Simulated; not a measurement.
Relaxations of different proposals for one formula. C3H12Si2, drawn as CCC([SiH3])[SiH3]. Multiplicity 1 throughout.

Start A:

```xyz
17

C     -0.0779     2.1902     0.5805
C     -0.2212     0.6897     0.8380
C      0.1267    -0.1586    -0.3982
Si    -1.3546    -1.1871    -0.9139
Si     1.5607    -1.3327    -0.0803
H      0.6687     2.6392     1.2672
H     -1.0537     2.6898     0.7570
H      0.2286     2.3760    -0.4709
H      0.4204     0.3997     1.6991
H     -1.2788     0.5013     1.1264
H      0.3892     0.5027    -1.2510
H     -1.7887    -0.7840    -2.2599
H     -2.4544    -0.9810     0.0403
H     -0.9827    -2.6095    -0.9257
H      2.7958    -0.5731     0.1606
H      1.2594    -2.1725     1.0886
H      1.7624    -2.1901    -1.2579
```
Charge 0, spin multiplicity 1.

The numbers are results of PBE/def2-TZVP, restricted as run, not measurements.

|  | start | first stationary point | final structure | point group; torsions C1-C2-C3-Si4, H6-C1-C2-C3, Si5-C3-Si4-H12 (°) | ΔE (kcal/mol) |
|---|---|---|---|---|---|
| A | torsions set: C1-C2-C3-Si4 = -120 deg, H6-C1-C2-C3 = -120 deg, Si5-C3-Si4-H12 = -120 deg | minimum | same bonds | C1; -173, -62, -64 | 0.0 |
| B | flat 2D drawing with 0.05 A of noise | minimum | same bonds | C1; 173, 62, 64 | 0.0 |
| C | torsions set: C1-C2-C3-Si4 = 120 deg, H6-C1-C2-C3 = 0 deg, Si5-C3-Si4-H12 = -120 deg | minimum | same bonds | Cs; 65, 60, 178 | 0.6 |
| D | torsions set: C1-C2-C3-Si4 = -120 deg, H6-C1-C2-C3 = 60 deg, Si5-C3-Si4-H12 = 60 deg | minimum | same bonds | C1; -173, 58, 57 | 0.0 |
| E | torsions set: C1-C2-C3-Si4 = 120 deg, H6-C1-C2-C3 = 0 deg, Si5-C3-Si4-H12 = 180 deg | minimum | same bonds | Cs; 65, 60, 178 | 0.6 |
| F | force-field geometry of the drawing | minimum | same bonds | C1; -173, -62, 57 | 0.0 |
| G | torsions set: C1-C2-C3-Si4 = -120 deg, H6-C1-C2-C3 = -60 deg, Si5-C3-Si4-H12 = 120 deg | minimum | same bonds | C1; -173, -62, 176 | 0.0 |

ΔE is the electronic energy of the final structure above the lowest one found. Bonds are judged by distance (1.2 times the sum of covalent radii, 1.32 for bridging hydrogen, 1.5 where pieces are held stiffly; atoms across a flat four-ring of two O, N, S or halogen bridges, and doubly bridged s-block atoms, are not joined). These are local relaxations, not a global search.
